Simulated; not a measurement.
Species: Np2+. Configuration: [Hg] 5f5 6p5 6d1 (not the ground configuration).

Method: Dirac Kohn-Sham, BLYP, spin-unpolarised, spherical densities, point nucleus; open shells fill j = l - 1/2 first; computed with a radial shooting solver on a logarithmic mesh with Libxc functionals.

Energy parts (eV):
| part | energy |
|---|---|
| total | -785851.20 |
| kinetic | 970507.81 |
| electron-nucleus | -2034517.87 |
| Hartree | 291479.98 |
| exchange-correlation | -13321.12 |

Orbitals (lengths in bohr, moments of r in powers of bohr; <r^-3> diverges for s and p1/2; r(90%) holds 90 % of the orbital's charge):
| orbital | occ. | eigenvalue (eV) | <r> | <1/r> | <r^-3> | r(90%) |
|---|---|---|---|---|---|---|
| 1s1/2 | 2 | -118959.7 | 0.01342 | 125.6 | - | 0.0249 |
| 2s1/2 | 2 | -22316.46 | 0.05554 | 31.79 | - | 0.0880 |
| 2p1/2 | 2 | -21521.00 | 0.04493 | 31.66 | - | 0.0762 |
| 2p3/2 | 4 | -17477.75 | 0.05530 | 23.08 | 36760 | 0.0899 |
| 3s1/2 | 2 | -5660.921 | 0.1447 | 11.54 | - | 0.214 |
| 3p1/2 | 2 | -5300.631 | 0.1359 | 11.43 | - | 0.206 |
| 3p3/2 | 4 | -4366.300 | 0.1546 | 9.158 | 9159 | 0.232 |
| 3d3/2 | 4 | -3800.633 | 0.1332 | 9.062 | 1632 | 0.207 |
| 3d5/2 | 6 | -3612.333 | 0.1387 | 8.610 | 1248 | 0.214 |
| 4s1/2 | 2 | -1459.807 | 0.3143 | 4.946 | - | 0.450 |
| 4p1/2 | 2 | -1297.222 | 0.3126 | 4.829 | - | 0.453 |
| 4p3/2 | 4 | -1052.292 | 0.3494 | 4.049 | 2430 | 0.505 |
| 4d3/2 | 4 | -794.8383 | 0.3457 | 3.870 | 407.0 | 0.512 |
| 4d5/2 | 6 | -749.9816 | 0.3566 | 3.711 | 302.7 | 0.527 |
| 4f5/2 | 6 | -411.4043 | 0.3449 | 3.448 | 75.19 | 0.534 |
| 4f7/2 | 8 | -399.6075 | 0.3503 | 3.389 | 70.27 | 0.542 |
| 5s1/2 | 2 | -334.5728 | 0.6535 | 2.200 | - | 0.923 |
| 5p1/2 | 2 | -271.0431 | 0.6793 | 2.086 | - | 0.967 |
| 5p3/2 | 4 | -212.3458 | 0.7591 | 1.795 | 579.5 | 1.08 |
| 5d3/2 | 4 | -119.7840 | 0.8491 | 1.571 | 80.27 | 1.24 |
| 5d5/2 | 6 | -111.1026 | 0.8776 | 1.510 | 58.77 | 1.28 |
| 5f5/2 | 5 | -16.1464 | 1.417 | 0.9515 | 6.215 | 2.32 |
| 5f7/2 | 0 | -15.2307 | 1.463 | 0.9233 | 5.604 | 2.41 |
| 6s1/2 | 2 | -61.5585 | 1.448 | 0.9210 | - | 2.06 |
| 6p1/2 | 2 | -43.3154 | 1.620 | 0.8133 | - | 2.33 |
| 6p3/2 | 3 | -33.9124 | 1.859 | 0.6926 | 88.65 | 2.68 |
| 6d3/2 | 1 | -14.4105 | 2.715 | 0.4657 | 6.310 | 4.07 |
| 6d5/2 | 0 | -13.7436 | 2.827 | 0.4454 | 4.482 | 4.24 |

The highest occupied level is 6d3/2 at -14.411 eV. The configuration is held as typed, so some empty levels lie below it. The density falls to 0.001 e/bohr^3 at r = 4.07 bohr.

Cost: the run behind this took 0.25 s (wall time) on one thread (processor not recorded).
